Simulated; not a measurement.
Species: Ra13+. Configuration: [Xe] 4f14 5d7. All-electron calculation, scalar-relativistic Kohn-Sham, BLYP, spin-polarised, spherical densities, finite nucleus; open shells are filled with parallel spins first (spin-orbit coupling, left out, can overturn this in heavy ions); Fermi nuclear charge, rms radius 5.7211 fm. Program: a radial shooting solver on a logarithmic mesh with Libxc functionals.

Radial electron density D(r) = 4 pi r^2 rho(r):

```
   r/bohr * D(r) (the largest magnitude, 170, reaches the edge; | marks zero)
0.0009808 |     *
 0.001287 |       *
  0.00169 |          *
 0.002218 |              *
 0.002888 |                    *
 0.003791 |                          *
 0.004976 |                                *
 0.006531 |                                     *
 0.008573 |                                       *
  0.01125 |                                       *
  0.01477 |                                    *
  0.01939 |                                   *
  0.02545 |                                       *
   0.0334 |                                                *
  0.04349 |                                                      *
  0.05709 |                                                  *
  0.07494 |                                           *
  0.09836 |                                              *
   0.1291 |                                                   *
   0.1695 |                                        *
   0.2224 |                              *
    0.292 |                                   *
   0.3832 |                              *
    0.503 |                *
   0.6603 |          *
   0.8597 |       *
    1.128 |   *
    1.481 |*
    1.944 *
    2.552 *
```

D(r) has 4 maxima, at r = 0.00936, 0.0449, 0.126, 0.314 bohr, and minima at 0.0185, 0.0799, 0.224 bohr, inside which lie 1.85, 10.91, 30.10 electrons.

Cost: the calculation behind this took 0.35 s on one thread (processor not recorded).
